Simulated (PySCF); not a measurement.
Vertical ionisation of several complexes

Computed with PySCF 2.14.0, PBE, def2-SVP on the ligands and scalar-relativistic core potentials on the metal (def2; Stuttgart 1997 for actinides; CRENBL for Ra), no spin-orbit coupling, vacuum. One electron is taken off at the relaxed geometry; the lower of the one or two spin states computed is given. Charges are Mulliken's.

| compound | state | point group | M–first ligand (Å) | ionisation energy (eV) | −ε(HOMO) (eV) | state after | change of charge on M (e) | spin on M after (e) |
| --- | --- | --- | --- | --- | --- | --- | --- | --- |
| Tl(CH3)3 | singlet | C1 | 2.261 | 8.38 | 5.57 | doublet | 0.14 | 0.19 |
| BiCl5 | singlet | C4v | 2.489 | 10.14 | 7.52 | doublet | 0.03 | -0.04 |
| WH4 | triplet | Td | 1.713 | 8.83 | 5.24 | doublet | 0.45 | 1.17 |
| OsO2F2 | triplet | C2v | 1.724 | 9.77 | 5.98 | doublet | 0.30 | 0.69 |
| Tl(SH)3 | singlet | C1 | 2.498 | 8.70 | 6.11 | doublet | 0.12 | -0.04 |

**Question.** What follows for compound Tl(NC)3, state singlet, point group D3h, M–first ligand (Å) 2.137?

**Answer.** ionisation energy (eV): 10.17, −ε(HOMO) (eV): 7.71, state after: doublet, change of charge on M (e): 0.20, spin on M after (e): -0.01.

One start shape was tried for each compound. Distances are means of the shortest metal–ligand contacts. Small gap, closed shell not tested for a spin-broken solution: BiCl5. Open shells may have lower solutions than those found. Not shown here to be minima: Tl(CH3)3. Unstable modes were found for BiCl5. Ligands: NC cyanide bound by N.

Run times: 17 timed runs behind this (inputs of 5 to 13 atoms) needed 0.9 s to 3.8 min of wall time each (median 20 s), on 2 threads of various Arm Neoverse and Intel Xeon processors. The hosts were shared with other jobs, which can slow a run.
